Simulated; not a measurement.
Input:

Input:
```yaml
crystal:
  periodic: [false, false, false]
  atoms:
    - {symbol: In, position_ang: [-0.00000000, -0.00000000, -1.45691039]}
    - {symbol: I, position_ang: [0.00000000, 0.00000000, 1.34695489]}
basis:
  gaussian:
    orbitals: def2-TZVP
hamiltonian:
  xc: {name: wB97X-V}
relax: {f_tol: 0.003, max_steps: 100}
```

Task: What final total energy does it print?

Result: -487.88758 Eh (wB97X-V/def2-TZVP). The basis has 100 functions. The run takes about 29 core-seconds (a rough figure).
